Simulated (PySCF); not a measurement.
Molfile (atoms numbered from 1):
```
C6H13NP2Si
     RDKit          3D

 23 23  0  0  0  0  0  0  0  0999 V2000
   -1.9835   -1.1504   -1.3140 C   0  0  0  0  0  0  0  0  0  0  0  0
   -0.9706    0.1589   -0.4189 Si  0  0  0  0  0  4  0  0  0  0  0  0
   -1.4643   -0.0037    1.7942 P   0  0  0  0  0  0  0  0  0  0  0  0
   -1.3729    2.1382   -1.4480 P   0  0  0  0  0  0  0  0  0  0  0  0
    0.8618   -0.2842   -0.6748 C   0  0  2  0  0  0  0  0  0  0  0  0
    1.3029   -1.6048    0.0078 C   0  0  0  0  0  0  0  0  0  0  0  0
    2.0033   -0.7857    1.1030 C   0  0  0  0  0  0  0  0  0  0  0  0
    1.9404    0.4527    0.1764 C   0  0  2  0  0  0  0  0  0  0  0  0
    1.6203    1.7410    0.7672 C   0  0  0  0  0  0  0  0  0  0  0  0
    1.3247    2.7537    1.2463 N   0  0  0  0  0  0  0  0  0  0  0  0
   -1.7538   -1.1428   -2.3913 H   0  0  0  0  0  0  0  0  0  0  0  0
   -1.7671   -2.1562   -0.9210 H   0  0  0  0  0  0  0  0  0  0  0  0
   -3.0618   -0.9640   -1.1946 H   0  0  0  0  0  0  0  0  0  0  0  0
   -1.0723    1.3301    2.1139 H   0  0  0  0  0  0  0  0  0  0  0  0
   -2.8388    0.3331    1.5949 H   0  0  0  0  0  0  0  0  0  0  0  0
   -0.9043    2.9493   -0.3724 H   0  0  0  0  0  0  0  0  0  0  0  0
   -2.7378    2.1757   -1.0239 H   0  0  0  0  0  0  0  0  0  0  0  0
    1.0417   -0.2248   -1.7611 H   0  0  0  0  0  0  0  0  0  0  0  0
    2.0136   -2.1714   -0.6128 H   0  0  0  0  0  0  0  0  0  0  0  0
    0.5126   -2.2940    0.3428 H   0  0  0  0  0  0  0  0  0  0  0  0
    1.3642   -0.6559    1.9887 H   0  0  0  0  0  0  0  0  0  0  0  0
    3.0037   -1.0998    1.4311 H   0  0  0  0  0  0  0  0  0  0  0  0
    2.8752    0.5642   -0.3962 H   0  0  0  0  0  0  0  0  0  0  0  0
  1  2  1  0
  2  3  1  0
  2  4  1  0
  2  5  1  0
  5  6  1  0
  6  7  1  0
  7  8  1  0
  8  9  1  0
  9 10  3  0
  8  5  1  0
  1 11  1  0
  1 12  1  0
  1 13  1  0
  3 14  1  0
  3 15  1  0
  4 16  1  0
  4 17  1  0
  5 18  1  6
  6 19  1  0
  6 20  1  0
  7 21  1  0
  7 22  1  0
  8 23  1  6
M  END
```

Geometry: PBE0-D3(BJ)/def2-SVP; GIAO absolute shieldings from PySCF, gas phase, non-relativistic, averaged over equivalent atoms.

At PBE/pcSseg-1 (256 basis functions, 100 s wall time on 1 thread of an Arm Neoverse V2, shared host):
```json
{"atoms": "C9", "σ (ppm)": "55.3"}
{"atoms": "C5", "σ (ppm)": "148.7"}
{"atoms": "C7", "σ (ppm)": "150.7"}
{"atoms": "C8", "σ (ppm)": "154.5"}
{"atoms": "C6", "σ (ppm)": "156.7"}
{"atoms": "C1", "σ (ppm)": "180.6"}
{"atoms": "Si2", "σ (ppm)": "321.0"}
{"atoms": "P4", "σ (ppm)": "529.3"}
{"atoms": "P3", "σ (ppm)": "531.6"}
{"atoms": "N10", "σ (ppm)": "-41.4"}
{"atoms": "H23", "σ (ppm)": "28.10"}
{"atoms": "H16/H17", "σ (ppm)": "28.77"}
{"atoms": "H21", "σ (ppm)": "28.81"}
{"atoms": "H14/H15", "σ (ppm)": "28.85"}
{"atoms": "H19", "σ (ppm)": "28.96"}
{"atoms": "H22", "σ (ppm)": "29.10"}
{"atoms": "H18", "σ (ppm)": "29.29"}
{"atoms": "H20", "σ (ppm)": "29.33"}
{"atoms": "H11/H12/H13", "σ (ppm)": "30.93"}
```

Q: Estimate the result of repeating the calculation with PBE0/pcSseg-1.

A: 
```json
{"atoms": "C9", "σ at PBE0/pcSseg-1": "56.1", "change": "+0.8"}
{"atoms": "C5", "σ at PBE0/pcSseg-1": "156.1", "change": "+7.4"}
{"atoms": "C7", "σ at PBE0/pcSseg-1": "156.6", "change": "+5.9"}
{"atoms": "C8", "σ at PBE0/pcSseg-1": "161.0", "change": "+6.5"}
{"atoms": "C6", "σ at PBE0/pcSseg-1": "162.6", "change": "+5.9"}
{"atoms": "C1", "σ at PBE0/pcSseg-1": "185.4", "change": "+4.8"}
{"atoms": "Si2", "σ at PBE0/pcSseg-1": "339.7", "change": "+18.7"}
{"atoms": "P4", "σ at PBE0/pcSseg-1": "551.3", "change": "+22.0"}
{"atoms": "P3", "σ at PBE0/pcSseg-1": "553.3", "change": "+21.7"}
{"atoms": "N10", "σ at PBE0/pcSseg-1": "-44.4", "change": "-3.0"}
{"atoms": "H23", "σ at PBE0/pcSseg-1": "28.30", "change": "+0.20"}
{"atoms": "H16/H17", "σ at PBE0/pcSseg-1": "28.91", "change": "+0.14"}
{"atoms": "H21", "σ at PBE0/pcSseg-1": "28.92", "change": "+0.11"}
{"atoms": "H14/H15", "σ at PBE0/pcSseg-1": "28.98", "change": "+0.13"}
{"atoms": "H19", "σ at PBE0/pcSseg-1": "29.07", "change": "+0.11"}
{"atoms": "H22", "σ at PBE0/pcSseg-1": "29.19", "change": "+0.09"}
{"atoms": "H18", "σ at PBE0/pcSseg-1": "29.48", "change": "+0.19"}
{"atoms": "H20", "σ at PBE0/pcSseg-1": "29.48", "change": "+0.15"}
{"atoms": "H11/H12/H13", "σ at PBE0/pcSseg-1": "31.03", "change": "+0.10"}
```

The largest change is at P4 (phosphorus bonded to Si, 2 H). Cost: 256 basis functions, 92 s wall time on 1 thread of an Arm Neoverse V2, shared host. The order of the carbon signals is the same at both levels.
